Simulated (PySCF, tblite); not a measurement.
Isomers of C7H10N2S, one GFN2-xTB conformer each. Single-point energies are computed at PBE0/pcSseg-1 (PySCF, gas phase, no added dispersion term), electronic only.

```csv
SMILES,GFN2-xTB relative energy (kJ/mol)
CSc1cnnc(C)c1C,0.0
CSc1ccnn1C1CC1,16.7
C=Cn1nc(C)cc1SC,9.2
C=CCn1cc(SC)cn1,52.0
CCc1ccnnc1SC,9.0
```

Conformers: `[CH3:1][S:2][c:3]1[cH:4][n:5][n:6][c:7]([CH3:8])[c:9]1[CH3:10]` with C1–S2–C3–C4 1°; `[CH3:1][S:2][c:3]1[cH:4][cH:5][n:6][n:7]1[CH:8]1[CH2:9][CH2:10]1` with C1–S2–C3–C4 2°, N6–N7–C8–C9 36°; `[CH2:1]=[CH:2][n:3]1[n:4][c:5]([CH3:6])[cH:7][c:8]1[S:9][CH3:10]` with C1–C2–N3–N4 0°, C7–C8–S9–C10 -1°; `[CH2:1]=[CH:2][CH2:3][n:4]1[cH:5][c:6]([S:7][CH3:8])[cH:9][n:10]1` with C1–C2–C3–N4 124°, C2–C3–N4–C5 -64°, C5–C6–S7–C8 -179°; `[CH3:1][CH2:2][c:3]1[cH:4][cH:5][n:6][n:7][c:8]1[S:9][CH3:10]` with C1–C2–C3–C4 95°, N7–C8–S9–C10 1°.

Task: What does PBE0/pcSseg-1 give for the same structures?

Result: 
```json
{"SMILES": "CSc1cnnc(C)c1C", "PBE0/pcSseg-1 E (Eh)": "-779.77231", "PBE0/pcSseg-1 (kJ/mol)": "0.0", "GFN2-xTB (kJ/mol)": "0.0", "point group": "near Cs"}
{"SMILES": "CCc1ccnnc1SC", "PBE0/pcSseg-1 E (Eh)": "-779.77036", "PBE0/pcSseg-1 (kJ/mol)": "5.1", "GFN2-xTB (kJ/mol)": "9.0", "point group": "C1"}
{"SMILES": "C=Cn1nc(C)cc1SC", "PBE0/pcSseg-1 E (Eh)": "-779.76552", "PBE0/pcSseg-1 (kJ/mol)": "17.8", "GFN2-xTB (kJ/mol)": "9.2", "point group": "near Cs"}
{"SMILES": "C=CCn1cc(SC)cn1", "PBE0/pcSseg-1 E (Eh)": "-779.75313", "PBE0/pcSseg-1 (kJ/mol)": "50.4", "GFN2-xTB (kJ/mol)": "52.0", "point group": "C1"}
{"SMILES": "CSc1ccnn1C1CC1", "PBE0/pcSseg-1 E (Eh)": "-779.75139", "PBE0/pcSseg-1 (kJ/mol)": "54.9", "GFN2-xTB (kJ/mol)": "16.7", "point group": "near Cs"}
```

Both levels put the same isomer lowest; measured from each level's own lowest isomer, the values differ by up to 38.2 kJ/mol (CSc1ccnn1C1CC1: 16.7 against 54.9). As drawn, the highest has a three-membered ring, which the lowest lacks. Neighbours about 10 kJ/mol apart or less (CSc1cnnc(C)c1C and CCc1ccnnc1SC; C=CCn1cc(SC)cn1 and CSc1ccnn1C1CC1) can change places with a better method, another conformer or zero-point energy.

Task: Which frontier levels, dipoles and rotational constants go with these structures?

Result: 
```
         SMILES  HOMO (eV, PBE0/pcSseg-1)  LUMO (eV)  dipole (D)        A, B, C (MHz)
 CSc1cnnc(C)c1C                     -6.38      -1.04        3.93   2143, 856.2, 618.9
   CCc1ccnnc1SC                     -6.60      -1.25        2.90    1399, 1187, 682.3
C=Cn1nc(C)cc1SC                     -6.19      -0.49        2.83  1444, 1000.0, 595.3
C=CCn1cc(SC)cn1                     -5.80      -0.11        0.95   3084, 544.9, 482.5
 CSc1ccnn1C1CC1                     -6.09       0.52        2.21   2010, 871.3, 640.9
```

Task: What happens when harmonic zero-point energies from GFN2-xTB frequencies are added?

Result: 
```csv
SMILES,ZPE (kJ/mol),electronic (kJ/mol),with ZPE (kJ/mol)
CSc1cnnc(C)c1C,410.7,0.0,0.0
CCc1ccnnc1SC,413.0,5.1,7.4
C=Cn1nc(C)cc1SC,410.1,17.8,17.2
C=CCn1cc(SC)cn1,411.5,50.4,51.1
CSc1ccnn1C1CC1,416.1,54.9,60.3
```

The zero-point energies span 6.0 kJ/mol. The order is unchanged.

Task: As an exercise, what shares would exp(−E/RT) give at 1000 K from these electronic energies alone (no entropy, no degeneracies)?

Result: RT = 8.314 kJ/mol: CSc1cnnc(C)c1C 60.2 %, CCc1ccnnc1SC 32.5 %, C=Cn1nc(C)cc1SC 7.1 %, C=CCn1cc(SC)cn1 0.1 %, CSc1ccnn1C1CC1 0.1 %.

Wall time of the runs with 20 atoms in the input, where recorded: PBE0/pcSseg-1 NMR shielding in PySCF (5 runs), 43 s to 2.7 min each. They ran on one thread of various AMD EPYC, Arm Neoverse and Intel Xeon processors (where recorded). The times give a sense of scale. Some hosts were shared with other jobs, which can slow a run.
